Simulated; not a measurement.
Two structures of CH9NSi2, closed shell, reached by relaxing down either side of one saddle point (PBE0-D4/def2-TZVP). Energies are electronic, without zero-point energy. Basis: def2-TZVPP and def2-QZVPP; cores frozen in the correlated methods. Extrapolation: Hartree–Fock as exp(−7.88 √X), correlation as X^−2.97. First:

```xyz
13
angstrom
Si -0.1286 -0.0047 1.1488
N -0.6207 1.2419 0.0680
C 0.1927 1.6685 -1.0507
H 1.1716 0.3903 1.7634
H -1.1725 -0.1055 2.2054
Si 0.1688 -2.1244 0.1679
H -1.6101 1.3544 -0.0868
H 1.2466 1.6584 -0.7599
H 0.0922 1.0344 -1.9417
H -0.0494 2.6957 -1.3370
H 0.6406 -3.1220 1.1697
H -1.1081 -2.6220 -0.4183
H 1.1770 -2.0652 -0.9287
```

Second:

```xyz
13
angstrom
Si 0.6742 -0.1858 1.5122
N -0.3400 1.0857 0.3229
C 0.4165 1.4873 -0.8712
H -0.5621 1.9006 0.8865
H -0.6088 -0.3941 2.3149
Si 0.0743 -1.9953 0.0876
H -1.2216 0.6571 0.0541
H 1.3804 1.8837 -0.5525
H 0.5957 0.6039 -1.4838
H -0.1204 2.2339 -1.4589
H -0.1145 -3.2756 0.8294
H -1.2222 -1.7156 -0.6316
H 1.0484 -2.2859 -1.0098
```

(1) Which bonds change from the first to the second?

(2) Give the saddle point's structure and its height above each. (To be estimated.)

No T1 diagnostic of these runs exceeds 0.015. The restricted Hartree–Fock reference is unstable towards an unrestricted one at one or more of these structures.

Answers

(1) CH₉NSi₂ ([CH3][NH][SiH2][SiH3]) → Si₂H₄ ([SiH][SiH3]) + CH₅N ([CH3][NH2]) (still joined by a long Si–N bond); bonds formed: N2–H4; bonds broken: Si1–H4; bonds weakened to dative contacts: Si1–N2.

(2) Computed: 283.6 kJ/mol above the first and 164.4 kJ/mol above the second (CCSD(T) at an estimated basis limit (MP2 extrapolated from triple and quadruple zeta, plus CCSD(T) − MP2 in triple zeta)).
| atom | x (Å) | y (Å) | z (Å) |
| --- | --- | --- | --- |
| Si1 | 0.0393 | -0.1607 | 1.3663 |
| N2 | -0.4644 | 1.2958 | 0.2774 |
| C3 | 0.2368 | 1.4658 | -0.9732 |
| H4 | 0.4493 | 1.3926 | 1.3238 |
| H5 | -1.1992 | -0.3269 | 2.1933 |
| Si6 | 0.2092 | -2.1172 | 0.0688 |
| H7 | -1.4147 | 1.6446 | 0.2846 |
| H8 | 1.2952 | 1.2276 | -0.8113 |
| H9 | -0.1310 | 0.7873 | -1.7526 |
| H10 | 0.1715 | 2.4939 | -1.3370 |
| H11 | 0.5849 | -3.2499 | 0.9605 |
| H12 | -1.0537 | -2.4793 | -0.6401 |
| H13 | 1.2767 | -1.9737 | -0.9607 |

Losses and insertions of silylenes and their heavier kin drive the gas-phase chemistry of silicon and germanium vapour deposition.

Labels in which every atom is bracketed show which atoms are joined, not bond orders.

For scale, one of the runs: CCSD(T)/def2-TZVPP, 272 basis functions, launched by `dft run in.yaml --threads 4 --pin off --events-out ev --progress --plain --max-ram 9574MiB`. The run took 2.9 min on 4 CPU threads of an Intel Xeon (shared host), with 6.8 GiB of host memory at its peak.
